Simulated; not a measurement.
Input and output for 1-butyl-3-methylimidazolium chloride (C₈H₁₅ClN₂).

```yaml
crystal:
  periodic: [false, false, false]
  atoms:
    - {symbol: C, position_ang: [-3.530826, -1.145327, 0.426350]}
    - {symbol: C, position_ang: [-2.434738, -0.082160, 0.344024]}
    - {symbol: C, position_ang: [-1.726245, -0.043385, -1.014189]}
    - {symbol: C, position_ang: [-0.607267, 0.994239, -1.110885]}
    - {symbol: N, position_ang: [0.466377, 0.772654, -0.146011]}
    - {symbol: C, position_ang: [1.093110, 1.753784, 0.621293]}
    - {symbol: C, position_ang: [2.241349, 1.210277, 1.126356]}
    - {symbol: N, position_ang: [2.313834, -0.107397, 0.671855]}
    - {symbol: C, position_ang: [3.492601, -0.953642, 0.690441]}
    - {symbol: C, position_ang: [1.308718, -0.305669, -0.238593]}
    - {symbol: H, position_ang: [-4.318050, -0.976168, -0.338095]}
    - {symbol: H, position_ang: [-4.024511, -1.149202, 1.419283]}
    - {symbol: H, position_ang: [-3.118877, -2.162237, 0.254251]}
    - {symbol: H, position_ang: [-2.865968, 0.922141, 0.557300]}
    - {symbol: H, position_ang: [-1.679696, -0.258376, 1.141579]}
    - {symbol: H, position_ang: [-1.318699, -1.049165, -1.261837]}
    - {symbol: H, position_ang: [-2.458005, 0.178824, -1.821246]}
    - {symbol: H, position_ang: [-0.125933, 0.971298, -2.115189]}
    - {symbol: H, position_ang: [-1.004368, 2.012545, -0.925450]}
    - {symbol: H, position_ang: [0.650482, 2.744311, 0.759017]}
    - {symbol: H, position_ang: [2.999033, 1.632700, 1.792200]}
    - {symbol: H, position_ang: [3.222087, -1.991389, 0.970943]}
    - {symbol: H, position_ang: [4.214752, -0.561266, 1.428782]}
    - {symbol: H, position_ang: [3.930689, -0.950961, -0.332210]}
    - {symbol: H, position_ang: [0.969002, -1.304787, -0.528261]}
    - {symbol: Cl, position_ang: [2.311151, -0.151612, -2.371730]}
basis:
  gaussian: {orbitals: def2-SVP, final_grid: {core_spheres: 1, valence_spheres: 1, degree: 3}}
hamiltonian: {xc: {name: wB97M-V}}
correlation: {electrons: all}
```

```sh
$ dft run in.yaml --threads 4 --pin off --events-out ev --progress --plain --max-ram 6963MiB
```

Output, abridged:

```
Error: invalid value for `correlation`: name a method or an active space
```

Cost: the run behind this (26 atoms in its input) lasted 0.05 s of wall time on 4 threads of Arm Neoverse V2. The host was shared with other jobs. The program was a development build.
